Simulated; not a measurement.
Consider the redistribution: `C[O][GaH2]` + `[OH][Mg][N]([SiH3])[SiH3]` → `C[O][GaH][OH]` + `[MgH][N]([SiH3])[SiH3]`.

Gas-phase electronic energies from the program, PBE0-D4/def2-TZVP geometries. CCSD(T)/CBS adds triple-zeta CCSD(T) − MP2 to the extrapolated MP2 energy (def2 sets, frozen cores). For Ga, Mg outer-core shells are correlated without core-valence functions, which leaves a few kJ/mol of doubt a bond. Scalar relativity is left out up to krypton. Each species was taken in one conformer, which may not be the lowest.

`C[O][GaH2]`:

```xyz
8

C    -1.060    0.070   -0.614
O     0.294    0.434   -0.586
Ga    1.418   -0.030    0.717
H    -1.689    0.967   -0.635
H    -1.363   -0.535    0.252
H    -1.273   -0.510   -1.520
H     0.806   -0.893    1.870
H     2.867    0.498    0.517
```

`[OH][Mg][N]([SiH3])[SiH3]`:

Cartesian coordinates in Å:
```
O 2.353 -2.509 -0.272
Mg 1.170 -1.222 -0.119
N -0.158 0.155 0.008
Si -1.311 0.012 1.264
Si -0.089 1.420 -1.141
H 3.115 -3.066 -0.199
H -1.279 1.144 2.234
H -2.714 -0.112 0.775
H -0.986 -1.240 2.023
H 1.077 1.140 -2.040
H 0.127 2.765 -0.534
H -1.305 1.513 -1.999
```

`C[O][GaH][OH]`:

Cartesian coordinates in Å:
```
C -1.383 0.376 -0.511
O -0.655 0.602 0.673
Ga 0.987 -0.008 0.927
O 1.603 -0.928 -0.475
H -2.307 -0.165 -0.278
H -0.825 -0.204 -1.254
H -1.659 1.336 -0.961
H 1.748 0.263 2.245
H 2.492 -1.271 -0.367
```

`[MgH][N]([SiH3])[SiH3]`:

```xyz
11

Mg   -0.493    0.738    1.898
N    -0.040    0.059    0.151
Si   -1.116   -1.074   -0.538
Si    1.400    0.650   -0.553
H    -0.891    1.332    3.427
H    -2.228   -1.280    0.450
H    -0.501   -2.408   -0.798
H    -1.736   -0.616   -1.815
H     1.185    1.386   -1.833
H     2.000    1.619    0.425
H     2.419   -0.406   -0.815
```

| species | CCSD(T)/CBS(def2) energy (Eh) |
| --- | --- |
| `C[O][GaH2]` | -2040.16771 |
| `[OH][Mg][N]([SiH3])[SiH3]` | -912.25844 |
| `C[O][GaH][OH]` | -2115.38867 |
| `[MgH][N]([SiH3])[SiH3]` | -837.01671 |

Q: Work out ΔE.

A: ΔE = (-2115.38867) + (-837.01671) − (-2040.16771) − (-912.25844) = 0.02077 Eh = +0.57 eV.

Largest T1 diagnostic among the species: 0.015.

Leaving LDA and LC-ωPBE aside and taking each functional with its dispersion term where it has one, the values, not all of them listed here, spread over 0.16 eV, from B97M-V to r2SCAN0-D4. LDA lies −0.04 eV from PBE without D4. The D4 term adds −0.04 eV with B3LYP and −0.02 eV with PBE0; it sums over pairs of atoms, weighted by their polarisabilities, and B3LYP, whose exchange is more repulsive, gets the larger term.

B3LYP here is the variant with VWN-RPA as its local correlation; programs differ in this.

Wall-clock times of runs on species here (8 to 12 atoms): PBE0-D4/def2-TZVP relaxation (4 runs), 22 to 65 s each on 2 to 4 threads, plus one NVIDIA H100 GPU for one of the runs; PBE0-D4/def2-TZVP vibrational analysis (4 runs), 2 to 2.7 min each on 2 to 4 threads, plus one NVIDIA H100 GPU for one of the runs. They ran on various AMD EPYC, Arm Neoverse and Intel Xeon processors (where recorded). Some hosts and some GPUs were shared, so the times are rough. The program was a development build.
